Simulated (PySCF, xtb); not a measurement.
B(Cl)(Me)2(OH2) (C2H8BClO), SMILES CB(C)Cl.O (of its parts, which are bonded in the computed structure), neutral, multiplicity 1.

Harmonic wavenumbers (cm⁻¹) from GFN2-xTB (xtb 6.7.1) at its own minimum, in rising order: 56, 128, 148, 213, 225, 267, 304, 305, 393, 481, 709, 746, 818, 837, 863, 943, 1031, 1125, 1401, 1409, 1435, 1500, 1507, 1509, 1515, 3017, 3020, 3032, 3036, 3052, 3055, 3490, 3503.

Task: What does PySCF 2.14.0 with PBE-D3(BJ)/def2-SVP give at its own minimum? (Estimate from the structure and the level; the computed values follow.)

Result: 149, 183, 205, 219, 236, 289, 298, 316, 397, 503, 692, 696, 770, 802, 813, 910, 1035, 1128, 1277, 1294, 1383, 1389, 1400, 1403, 1572, 2952, 2966, 3033, 3050, 3054, 3058, 3502, 3676. Paired by order, the mean absolute difference is 46 cm⁻¹ and the zero-point energies are 64.4 and 63.8 kcal/mol.
